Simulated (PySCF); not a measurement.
# Removing the step error of a finite difference

System: CH₄BClO (SMILES COBCl), singlet, at a GFN2-xTB geometry. Level: PySCF with PBE0/6-31G*, polarisability. Sums are taken with unrounded values, so a last digit can differ.

Second differences of the energy in a field along z gave a polarisability along z of 32.537 bohr³ at step 0.005 and 32.581 bohr³ at step 0.02 (atomic units).

Task: Extrapolate to zero step.

Result: The leading error of a symmetric difference goes as h², so A(h) = A0 + c h². Then c = (32.581 - (32.537))/(0.02² - 0.005²) = 115 (atomic units) and A0 = 32.537 - c × 0.005² = 32.535 bohr³. The analytic value from the same program and level is 32.535 bohr³: the smaller step missed it by 0.003, the extrapolation by 0.000.
